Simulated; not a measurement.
One change: `C=[CH][Al]([F])[F]` becomes `[F][Al]([F])[O][SiH3]`.

PBE0-D4/def2-TZVP geometries, multiplicity 1. Each molecule was computed in one conformer, which needn't be the lowest.

| property | `C=[CH][Al]([F])[F]` |
| --- | --- |
| HOMO energy (ωB97M-V/def2-TZVPP) / eV | -10.82 |
| HOMO–LUMO gap (ωB97M-V/def2-TZVPP) / eV | 11.40 |
| size of the dipole moment (B3LYP/def2-TZVPP) / D | 2.37 |
| HOMO energy (PBE0/def2-TZVPP) / eV | -8.57 |
| HOMO–LUMO gap (PBE0/def2-TZVPP) / eV | 7.21 |
| HOMO energy (B3LYP/def2-TZVPP) / eV | -8.32 |

(1) What does the change do to each property? (Best estimate.)

## Answers

(1) Computed: 
```
                                        property  `[F][Al]([F])[O][SiH3]`  shift
           HOMO energy (ωB97M-V/def2-TZVPP) / eV                   -11.45  -0.63
         HOMO–LUMO gap (ωB97M-V/def2-TZVPP) / eV                    11.83   0.43
size of the dipole moment (B3LYP/def2-TZVPP) / D                     1.28  -1.09
              HOMO energy (PBE0/def2-TZVPP) / eV                    -9.15  -0.58
            HOMO–LUMO gap (PBE0/def2-TZVPP) / eV                     7.92   0.71
             HOMO energy (B3LYP/def2-TZVPP) / eV                    -8.94  -0.62
```

With PBE0 the HOMO falls by 0.58 eV and the LUMO rises by 0.13 eV, so the gap widens by about 0.71 eV. PBE moves the HOMO by -0.23 eV and ωB97M-V by -0.63 eV. Dipoles are sizes alone; their direction can turn.

B3LYP here is the variant with VWN-RPA as its local correlation; programs differ in this.

Positive LUMOs are unbound, so they and the gaps depend on the basis.

Wall-clock times of runs on species here (8 atoms): PBE0-D4/def2-TZVPP single point (2 runs), 3 to 4.8 s each; B97M-V/def2-TZVPP single point (2 runs), 8.5 to 12 s each; wB97M-V/def2-TZVPP single point (2 runs), 10 to 16 s each; PBE0-D4/def2-TZVP relaxation (2 runs), 22 to 29 s each; PBE0-D4/def2-TZVP vibrational analysis (2 runs), 1.9 to 2.2 min each. They ran on 2 threads (processor not recorded). The program was a development build.
